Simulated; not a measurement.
Reactions of `BC([SiH3])C#C`.

Isolated molecules relaxed with PBE0-D4/def2-TZVP; ΔE leaves out vibrations. CCSD(T)/CBS adds triple-zeta CCSD(T) − MP2 to the extrapolated MP2 energy (def2 sets, frozen cores). Functionals use def2-TZVPP. def2 core potentials past Kr. For As, Ga, Ge, Mg, Se, Te outer-core shells are correlated without core-valence functions, which leaves a few kJ/mol of doubt a bond. Scalar relativity is left out up to krypton. Each species was taken in one conformer, which may not be the lowest.

```
                                                                         reaction  CCSD(T)/CBS(def2) (eV)
`BC([SiH3])C#C` + `F[CH]([SiH3])[GeH3]` → `B[CH](F)[GeH3]` + `C#CC([SiH3])[SiH3]`                   -0.20
     `BC([SiH3])C#C` + `[CH2]1[NH][AlH]1` → `[BH2][Al]1[CH2][NH]1` + `C#CC[SiH3]`                       ?
                   `BC([SiH3])C#C` + `[NH2][GaH2]` → `B[NH][GaH2]` + `C#CC[SiH3]`                       ?
                  `BC([SiH3])C#C` + `OCOC[SiH3]` → `BCOCO` + `C#CC([SiH3])[SiH3]`                   -0.08
                         `BC([SiH3])C#C` + `ClC[TeH]` → `[SiH3][Te]CCl` + `BCC#C`                   -0.46
                            `BC([SiH3])C#C` + `CC(O)O` → `C#COC(C)O` + `BC[SiH3]`                    0.76
                 `BC([SiH3])C#C` + `[OH][Mg][OH]` → `[OH][Mg][O][SiH3]` + `BCC#C`                   -1.12
                         `BC([SiH3])C#C` + `OC[AsH2]` → `B[AsH]CO` + `C#CC[SiH3]`                       ?
             `BC([SiH3])C#C` + `[BH2][AlH][OH]` → `B[O][AlH][BH2]` + `C#CC[SiH3]`                   -1.25
                          `BC([SiH3])C#C` + `NB[SeH]` → `[SiH3]NB[SeH]` + `BCC#C`                   -0.29
```

Fill in the missing values. (Best estimate.)

The calculation gave: `BC([SiH3])C#C` + `[CH2]1[NH][AlH]1` → `[BH2][Al]1[CH2][NH]1` + `C#CC[SiH3]`: +0.43 eV; `BC([SiH3])C#C` + `[NH2][GaH2]` → `B[NH][GaH2]` + `C#CC[SiH3]`: -1.16 eV; `BC([SiH3])C#C` + `OC[AsH2]` → `B[AsH]CO` + `C#CC[SiH3]`: -0.08 eV.

Largest T1 diagnostic: 0.016, for `[BH2][Al]1[CH2][NH]1`.

Wall-clock times of runs on species here (5 to 13 atoms): PBE0-D4/def2-TZVPP single point (25 runs), 0.45 to 4.1 s each; PBE0-D4/def2-TZVP relaxation (25 runs), 2.3 to 74 s each; CCSD(T)/def2-TZVPP single point (25 runs), 2.7 s to 5.3 min each; PBE0-D4/def2-TZVP vibrational analysis (18 runs), 11 s to 6.3 min each. They ran on 2 to 4 threads of various AMD EPYC, Arm Neoverse and Intel Xeon processors (where recorded). Some hosts were shared with other jobs. The program was a development build.
